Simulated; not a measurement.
Consider the formal exchange of groups at a Ge–N bond: `B[N](C)[GeH3]` + `C=C[SiH3]` → `C=[C]([SiH3])[GeH3]` + `BNC`.

Calculated with an electronic-structure code (gas phase, PBE0-D4/def2-TZVP geometries, no zero-point term in ΔE). CCSD(T)/CBS is the MP2 limit (def2-TZVPP, def2-QZVPP) plus CCSD(T) − MP2 in def2-TZVPP, frozen cores. Functionals use def2-TZVPP. B3LYP here is the variant with VWN-RPA as its local correlation; programs differ in this. For Ge outer-core shells are correlated without core-valence functions, which leaves a few kJ/mol of doubt a bond. Scalar relativity is left out up to krypton.

```json
{"level": "r2SCAN-D4", "ΔE (kcal/mol)": "0.7", "difference from CCSD(T)/CBS": "-0.5"}
{"level": "ωB97X-V", "ΔE (kcal/mol)": "1.4", "difference from CCSD(T)/CBS": "0.2"}
{"level": "ωB97M-V", "ΔE (kcal/mol)": "1.1", "difference from CCSD(T)/CBS": "-0.1"}
{"level": "PBE0", "ΔE (kcal/mol)": "0.1", "difference from CCSD(T)/CBS": "-1.1"}
{"level": "B3LYP", "ΔE (kcal/mol)": "1.1", "difference from CCSD(T)/CBS": "-0.1"}
{"level": "MP2/def2-TZVPP", "ΔE (kcal/mol)": "1.6", "difference from CCSD(T)/CBS": "0.4"}
{"level": "CCSD/def2-TZVPP", "ΔE (kcal/mol)": "1.9", "difference from CCSD(T)/CBS": "0.7"}
{"level": "MP2/def2-QZVPP", "ΔE (kcal/mol)": "1.3", "difference from CCSD(T)/CBS": "0.1"}
{"level": "SCS-MP2/def2-QZVPP", "ΔE (kcal/mol)": "1.9", "difference from CCSD(T)/CBS": "0.7"}
{"level": "HF/CBS(def2)", "ΔE (kcal/mol)": "2.9", "difference from CCSD(T)/CBS": "1.7"}
{"level": "CCSD(T)/CBS", "ΔE (kcal/mol)": "1.2", "difference from CCSD(T)/CBS": "0"}
```

Largest T1 diagnostic among the species: 0.013.

In def2-TZVPP, CCSD(T) changes the Hartree–Fock value by −1.0 kcal/mol (the triples alone add −0.1 kcal/mol) and MP2 changes it by −1.1 kcal/mol.

CCSD(T)/CBS has its own doubt, a few kJ/mol and more with outer-core shells, so smaller differences from it don't rank the levels.

Wall-clock times of runs on species here (9 to 12 atoms): PBE0-D4/def2-TZVPP single point (4 runs), 0.85 to 4.4 s each on 2 to 4 threads; wB97X-V/def2-TZVPP single point (4 runs), 2.5 to 11 s each on 2 to 4 threads; wB97M-V/def2-TZVPP single point (4 runs), 3 to 16 s each on 2 to 4 threads; PBE0-D4/def2-TZVP vibrational analysis (3 runs), 28 to 65 s each on 2 to 4 threads, plus one NVIDIA H100 GPU for one of the runs. They ran on AMD EPYC 7R13 or Arm Neoverse V2 (where recorded). Some hosts and some GPUs were shared with other jobs. The program was a development build.
